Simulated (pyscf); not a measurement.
PySCF, gas phase, ωB97X-D3(BJ)/def2-SVP geometries. Correlated levels are frozen-core, on RHF or UHF. ΔMP2 is the change of the MP2 total energy from the triple- to the quadruple-zeta basis.

### Question
Estimate the classical barrier height and the reaction energy of `[CH3][O][AlH2]` → `[OH][CH2][AlH2]` at CCSD(T)/def2-TZVPP + ΔMP2(QZVPP). The step runs on the singlet surface, breaks C–H, Al–O and forms Al–C, H–O; take the reactant's lowest minimum found as zero.

### Answer
ΔE‡ = 79.2 kcal/mol, ΔE = +32.2 kcal/mol. Zero-point energy shifts the barrier by -3.9 kcal/mol. It is a concerted two-bond exchange, with an imaginary mode of 1631i cm⁻¹. On the reactant side the descent ends at an almost linear C–O–Al arrangement, not checked by frequencies to be a minimum (the lowest minimum is bent at O), 2.1 kcal/mol over the lowest minimum found and 76.6 kcal/mol under the saddle at ωB97X-D3(BJ). What is counted as broken (Al–O) persists as a longer contact within the product molecule. HO–CH₂–AlH₂ is closed by a dative Al–O contact. H₃C–O–AlH₂ lies 24.5 kcal/mol over its isomer H₃C–AlH–OH (electronic energy, ωB97M-D3(BJ)). HO–CH₂–AlH₂ lies 56.8 kcal/mol over its isomer H₃C–AlH–OH (electronic energy, ωB97M-D3(BJ)). One saddle was located; it need not be the lowest between these sides. The CCSD(T) − MP2 part came from the unnamed code, without density fitting, on the same reference.
